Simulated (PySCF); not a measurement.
Trend along group 13: MAt molecules

CCSD(T) with double-zeta basis sets in PySCF, for the lowest determinant that a PBE0 search found; no spin–orbit coupling. De refers to high-spin ground-configuration atoms.

| M | basis | reference, frozen orbitals | state (unpaired electrons) | Re (Å) | ωe (cm⁻¹) | De (eV) |
| --- | --- | --- | --- | --- | --- | --- |
| B | def2-SVP | RHF, 5 | singlet (closed shell) | 2.243 | 538 | 3.13 |
| Ga | def2-SVP | RHF, 13 | singlet (closed shell) | 2.688 | 197 | 3.27 |
| In | def2-SVP | RHF, 8 | singlet (closed shell) | 2.887 | 155 | 3.15 |
| Tl | def2-SVP | RHF, 8 | singlet (closed shell) | 2.967 | 126 | 3.07 |

(1) The row for M = Al is missing. Estimate Re, ωe and De as the mean of the rows for B and Ga, and compare with the calculation.

Correlated steps freeze the inner cores (5 to 13 orbitals); shallow outer-core shells are correlated. Correlated levels converge slowly with the basis: in double zeta they bind strong bonds too weakly, by up to about 1 eV, and carry superposition errors of some tenths. Spin–orbit coupling is left out, which matters for elements this heavy, above all for dissociation energies. Where the molecule has an RHF reference, its open-shell atoms are computed with UHF.

Results:

(1) The means are 2.466 Å, 368 cm⁻¹ and 3.20 eV. RHF-CCSD(T) in def2-SVP gives AlAt as a singlet (closed shell) with Re = 2.648 Å, ωe = 295 cm⁻¹, De = 3.43 eV, so the estimate is off by -18.2 pm, +25 % and -0.23 eV.
